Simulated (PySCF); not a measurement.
## Computed vibrations of [Yb(mal)]2+

[Yb(mal)]2+ (singlet in the valence; each metal's 4f electrons, 13 of them, lie in its core potential, out of spins and levels). PySCF 2.14.0, RKS PBE0, Yb lcecp-1-SVP with ECP59, O def2-SVP, C def2-SVP, H def2-SVP; non-relativistic Hamiltonian with scalar-relativistic core potentials where named; density fitting; no spin-orbit coupling. Central differences of gradients.

```xyz
9

Yb    0.0000    0.0000   -0.6934
O     1.2928    0.0000    0.8277
O    -1.2928    0.0000    0.8277
C     1.2162    0.0000    2.1304
C    -1.2162    0.0000    2.1304
C     0.0000    0.0000    2.8081
H     2.1778    0.0000    2.6659
H    -2.1778    0.0000    2.6659
H     0.0000    0.0000    3.9010
```

Run from Python with OMP_NUM_THREADS=2. Where DIIS fails, smearing, a level shift and second-order steps follow.
It took 2.6 min on 2 threads of Arm Neoverse V1, with other jobs on the host.

What are the harmonic wavenumbers and infrared intensities?

Modes are labelled in C2v; negative numbers are unstable modes, those under 60 cm⁻¹ near the noise; a finer grid moves soft modes by up to 10 cm⁻¹.
```tsv
cm⁻¹	km/mol	symmetry
167	29.9	b1
271	0.0	a2
294	6.1	a1
402	8.7	b2
423	55.3	b1
496	32.9	b2
552	38.4	a1
843	15.3	b1
903	8.6	a1
1034	3.8	b1
1050	0.0	a2
1063	35.2	a1
1129	21.0	b2
1246	174.0	b2
1361	313.3	a1
1405	8.0	b2
1574	379.3	b2
1608	291.2	a1
3188	0.7	a1
3188	39.0	b2
3244	65.6	a1
```

Is this a minimum?

Yes. Ideal gas at 298.15 K and 1 bar: S = 333.2 J/(mol K), Cp = 89.3 J/(mol K), H − H(0 K) = 17.2 kJ/mol (rigid rotor, harmonic modes, spin degeneracy alone, that of the 4f electrons in the core included).

An lcecp potential fixes the number of 4f electrons, so in runs with it no electron can move into or out of that shell.
